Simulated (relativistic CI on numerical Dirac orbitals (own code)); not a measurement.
**Inner-shell lines of Re45+**

These numbers are calculated, not measured: Dirac-Coulomb-Breit CI, orbitals from a KLI potential per configuration, a model potential for QED, unscaled Slater integrals (own radial code, finite nucleus).

Configurations in the expansion (outside the closed core [Ne] 3s2 3d10): 3p6.4s2, 3p5.4s2.4d, 3p5.4s2.5s, 3p5.4s2.5d, 3p5.4s.4p.5d, 3p6.4s.4p, 3p5.4s.4p.5s. Levels of other configurations are missing.

The table holds the strongest lines. The upper levels have an inner-shell vacancy. Auger decay, open to those above the ionisation limit, is not computed, and radiative decays to configurations outside the model are missing too. Absolute energies can be off by a few tenths of a per cent, so close lines can change order. LS names give the leading component, which can be well under half, for lower levels too. Brackets number the levels in order of energy.

| E (eV) | Upper | Lower | A (s⁻¹) | gA (s⁻¹) |
| --- | --- | --- | --- | --- |
| 2440.6 | 3p5.4s2.4d 1P°_1 [12] | 3p6.4s2 1S_0 [1] | 1.14e+14 | 3.42e+14 |
| 2746.4 | 3p5.4s2.4d 3D°_1 [15] | 3p6.4s2 1S_0 [1] | 5.17e+13 | 1.55e+14 |
| 3236.7 | 3p5.4s.4p.5d 3D_1 [70] | 3p6.4s.4p 3P°_1 [3] | 3.35e+13 | 1.01e+14 |
| 3237.0 | 3p5.4s.4p.5d 3P_2 [72] | 3p6.4s.4p 3P°_1 [3] | 2.23e+13 | 1.12e+14 |
| 3237.4 | 3p5.4s.4p.5d 3D_1 [66] | 3p6.4s.4p 3P°_0 [2] | 3.28e+13 | 9.83e+13 |
| 3237.8 | 3p5.4s.4p.5d 3P_2 [100] | 3p6.4s.4p 3P°_2 [4] | 3.92e+13 | 1.96e+14 |
| 3238.1 | 3p5.4s.4p.5d 3P_1 [76] | 3p6.4s.4p 3P°_1 [3] | 2.47e+13 | 7.42e+13 |
| 3238.3 | 3p5.4s.4p.5d 3D_2 [77] | 3p6.4s.4p 3P°_1 [3] | 3.12e+13 | 1.56e+14 |
| 3238.8 | 3p5.4s2.5d 1P°_1 [34] | 3p6.4s2 1S_0 [1] | 6.05e+13 | 1.81e+14 |
| 3239.0 | 3p5.4s.4p.5d 1D_2 [124] | 3p6.4s.4p 1P°_1 [5] | 2.43e+13 | 1.22e+14 |
| 3239.3 | 3p5.4s.4p.5d 3S_1 [101] | 3p6.4s.4p 3P°_2 [4] | 5.64e+13 | 1.69e+14 |
| 3239.6 | 3p5.4s.4p.5d 3D_3 [103] | 3p6.4s.4p 3P°_2 [4] | 2.37e+13 | 1.66e+14 |
| 3239.7 | 3p5.4s.4p.5d 1P_1 [127] | 3p6.4s.4p 1P°_1 [5] | 4.49e+13 | 1.35e+14 |
| 3243.1 | 3p5.4s.4p.5d 3D_3 [108] | 3p6.4s.4p 3P°_2 [4] | 1.75e+13 | 1.22e+14 |
| 3554.4 | 3p5.4s.4p.5d 3D_2 [157] | 3p6.4s.4p 3P°_1 [3] | 1.58e+13 | 7.92e+13 |
| 3555.2 | 3p5.4s.4p.5d 3D_1 [155] | 3p6.4s.4p 3P°_0 [2] | 2.47e+13 | 7.40e+13 |
| 3556.7 | 3p5.4s2.5d 3D°_1 [143] | 3p6.4s2 1S_0 [1] | 2.95e+13 | 8.86e+13 |
| 3557.5 | 3p5.4s.4p.5d 3D_3 [174] | 3p6.4s.4p 3P°_2 [4] | 2.75e+13 | 1.93e+14 |
| 3557.6 | 3p5.4s.4p.5d 3D_2 [175] | 3p6.4s.4p 3P°_2 [4] | 1.99e+13 | 9.93e+13 |
| 3558.0 | 3p5.4s.4p.5d 3F_2 [191] | 3p6.4s.4p 1P°_1 [5] | 2.74e+13 | 1.37e+14 |

Timing: the calculation behind this took 1.4 s of wall time on one thread (processor not recorded).
